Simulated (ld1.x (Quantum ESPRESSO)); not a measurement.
## Logarithmic derivatives: Po (Z = 84), TM

```
Element                 : Po
Generator               : ld1.x (Quantum ESPRESSO) 7.5
Type                    : norm-conserving Troullier–Martins (Kleinman–Bylander form)
Functional              : PBE
Relativity              : scalar-relativistic
Frozen core             : [Xe] 4f14 5d10
Valence charge          : 6
Reference configuration : 6s2 6p3 (charge +1)
Partial waves           : 6s (bound): rc 1.50 bohr; 6p (bound): rc 1.95 bohr
Local potential         : all-electron potential smoothed inside 1.25 bohr (lloc = -1)
Core correction         : none
```

The phase is arctan(r·u′/u) with u = r·R(r), unwrapped; energies in Ry, scanned from -4 to 5 Ry. A pole is an energy at which the radial function vanishes at the test radius. The pseudo phase is shifted by a multiple of π to meet the all-electron one at the reference energy, and phase errors are pseudo minus all-electron; the curves can meet again beyond the range given. Levels narrower than the energy grid can be missing from the lists of poles.

Q: For each channel, where are the poles, and over which energies does the pseudopotential scatter like the atom?

A:

```csv
channel,radius (bohr),reference energy (Ry),"poles, all-electron","poles, pseudo",unbroken range about the reference energy with phases within 0.05 rad,phase error 1 Ry above the reference energy (rad)
s,2.15,-1.84,0.87,"0.57, 4.56",below 1.4,-0.006
p,2.15,-0.95,3.46,2.74,below 3.0,-0.014
```

Note: ghost states, extra bound levels that the all-electron valence spectrum of the same l lacks: s at -212.7 eV, p at -114.0 eV, d at -65.3 eV, d at -4.4 eV. A true bound ghost makes a file unfit for plane-wave use.

Phases in the s channel:

| E (Ry) | all-electron | pseudo |
| --- | --- | --- |
| -4.00 | 1.132 | 1.126 |
| -3.52 | 1.022 | 1.016 |
| -3.04 | 0.817 | 0.809 |
| -2.56 | 0.367 | 0.360 |
| -2.08 | -0.430 | -0.432 |
| -1.60 | -1.000 | -1.001 |
| -1.12 | -1.258 | -1.262 |
| -0.64 | -1.390 | -1.397 |
| -0.16 | -1.470 | -1.482 |
| 0.32 | -1.524 | -1.543 |
| 0.80 | -1.566 | -1.594 |
| 1.28 | -1.599 | -1.645 |
| 1.76 | -1.628 | -1.708 |
| 2.24 | -1.656 | -1.823 |
| 2.72 | -1.682 | -2.296 |
| 3.20 | -1.710 | -4.258 |
| 3.68 | -1.741 | -4.577 |
| 4.16 | -1.777 | -4.669 |
| 4.64 | -1.822 | -4.720 |

The phases are scanned on a grid, which can step over a narrow ghost, so a range of agreement may be shorter than given.

The calculation behind this needed 1.6 s of wall time on one thread (processor not recorded).
